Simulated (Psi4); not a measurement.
Cl$_{2}$Sc (SMILES [Cl][Sc+][Cl]), charge +1, singlet, geometry from GFN2-xTB (such geometries of metal compounds can be far from the true shape) (the multiplicity is a formal guess), with bond 3-1 at 1.5 times its length.

Input for Psi4:
```
memory 2 GB

molecule mol {
1 1
Sc    0.406218   -0.000294    0.428711
Cl    1.195032    0.375812   -1.634605
Cl   -2.748356   -0.563025    1.443176
}

set {
  basis 6-31g
  reference rhf
  stability_analysis check
  scf_type pk
}

energy('scf')
print_variables()
```

Problem. Estimate the nuclear repulsion energy that HF/6-31G (Psi4 1.11) returns for this input.

Solution. 170.5635 Eh

Problem. Predict the total energy from HF/6-31G.

Solution. -1678.4109 Eh

Problem. Estimate the number of basis functions that HF/6-31G returns for this input.

Solution. 55
